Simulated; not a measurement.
Intended: C$_{4}$H$_{9}$ (SMILES C[CH]CC), doublet, geometry from GFN2-xTB, the program with PBE0/STO-3G.

Input for the program:
Input:
```yaml
crystal:
  periodic: [false, false, false]
  atoms:
    - {symbol: C, position_ang: [1.51608668, 3.33493536, -0.29658152]}
    - {symbol: C, position_ang: [0.98533962, 0.75661057, 0.63345935]}
    - {symbol: C, position_ang: [-1.40767224, -0.58682767, 0.10159568]}
    - {symbol: C, position_ang: [-1.00985025, -3.42330551, -0.31474341]}
    - {symbol: H, position_ang: [3.50126336, 3.54008894, -0.81950717]}
    - {symbol: H, position_ang: [-2.80621924, -4.36038728, -0.66052107]}
    - {symbol: H, position_ang: [1.14340899, 4.76437008, 1.16160303]}
    - {symbol: H, position_ang: [0.34454375, 3.79151220, -1.92505493]}
    - {symbol: H, position_ang: [-0.13685965, -4.27379803, 1.33989606]}
    - {symbol: H, position_ang: [0.21830872, -3.74147936, -1.93126376]}
    - {symbol: H, position_ang: [2.28712975, -0.08462764, 1.95311621]}
    - {symbol: H, position_ang: [-2.32333590, 0.24018718, -1.55562969]}
    - {symbol: H, position_ang: [-2.73166240, -0.36434239, 1.69498051]}
basis:
  gaussian:
    orbitals: STO-3G
hamiltonian:
  xc: pbe0
magnetization: {spin_polarized: true, initial_magnetization: 1}
```

It wrote (shortened):

```
Functional definition: PBE0
360 factors; integrals over basis functions are off by at most 4.2e-5 eV
mean field evaluation 1: about -4152.2114 eV, gradient 4.7e1 eV
mean field evaluation 2: about -3852.9881 eV, gradient 8.9e1 eV
mean field evaluation 4: about -4135.4588 eV, gradient 4.0e1 eV
mean field evaluation 8: about -4179.0735 eV, gradient 3.0e0 eV
mean field evaluation 16: about -4181.3338 eV, gradient 1.5e-4 eV
mean field evaluation 32: about -4172.2113 eV, gradient 2.3e1 eV
mean field evaluation 64: about -4180.9389 eV, gradient 4.6e-4 eV
mean field evaluation 96: about -4172.3358 eV, gradient 1.1e1 eV
mean field evaluation 128: about -4181.2640 eV, gradient 7.7e-1 eV
mean field evaluation 160: about -4179.2617 eV, gradient 4.3e-3 eV
mean field -4181.33381058 eV, -153.6611833291 hartree, gradient 1.6e-5 eV, S^2 5.571788; 11 other end points of the search recorded, 0 dependent functions left out
reference -4181.33384189 eV, -153.6611844795 hartree; 17, 16 occupied and 12, 13 virtual orbitals, 360 factors
Total energy: -4181.33384189 eV, -153.6611844795 hartree
```

Problem. Find the mistake and give the fix.

Solution. Coordinates in bohr were typed under position_ang. The run ends without an error, but with the wrong result: -153.66118 Eh against -155.72000 Eh for the correct input (2.06 Eh). Signs: <S^2> 5.57 in place of 0.75. Mend: convert them to ångström.
Input:
```diff
   atoms:
-    - {symbol: C, position_ang: [1.51608668, 3.33493536, -0.29658152]}
-    - {symbol: C, position_ang: [0.98533962, 0.75661057, 0.63345935]}
-    - {symbol: C, position_ang: [-1.40767224, -0.58682767, 0.10159568]}
-    - {symbol: C, position_ang: [-1.00985025, -3.42330551, -0.31474341]}
-    - {symbol: H, position_ang: [3.50126336, 3.54008894, -0.81950717]}
-    - {symbol: H, position_ang: [-2.80621924, -4.36038728, -0.66052107]}
-    - {symbol: H, position_ang: [1.14340899, 4.76437008, 1.16160303]}
-    - {symbol: H, position_ang: [0.34454375, 3.79151220, -1.92505493]}
-    - {symbol: H, position_ang: [-0.13685965, -4.27379803, 1.33989606]}
-    - {symbol: H, position_ang: [0.21830872, -3.74147936, -1.93126376]}
-    - {symbol: H, position_ang: [2.28712975, -0.08462764, 1.95311621]}
-    - {symbol: H, position_ang: [-2.32333590, 0.24018718, -1.55562969]}
-    - {symbol: H, position_ang: [-2.73166240, -0.36434239, 1.69498051]}
+    - {symbol: C, position_ang: [0.80227852, 1.76477179, -0.15694418]}
+    - {symbol: C, position_ang: [0.52141927, 0.40038107, 0.33521225]}
+    - {symbol: C, position_ang: [-0.74490807, -0.31053583, 0.05376212]}
+    - {symbol: C, position_ang: [-0.53438974, -1.81153526, -0.16655504]}
+    - {symbol: H, position_ang: [1.85278878, 1.87333439, -0.43366452]}
+    - {symbol: H, position_ang: [-1.48498727, -2.30741758, -0.34953270]}
+    - {symbol: H, position_ang: [0.60506598, 2.52119607, 0.61469385]}
+    - {symbol: H, position_ang: [0.18232470, 2.00638185, -1.01869520]}
+    - {symbol: H, position_ang: [-0.07242301, -2.26159652, 0.70904246]}
+    - {symbol: H, position_ang: [0.11552400, -1.97990561, -1.02198077]}
+    - {symbol: H, position_ang: [1.21029694, -0.04478302, 1.03354459]}
+    - {symbol: H, position_ang: [-1.22945641, 0.12710158, -0.82320378]}
+    - {symbol: H, position_ang: [-1.44553349, -0.19280169, 0.89694506]}
 basis:
```
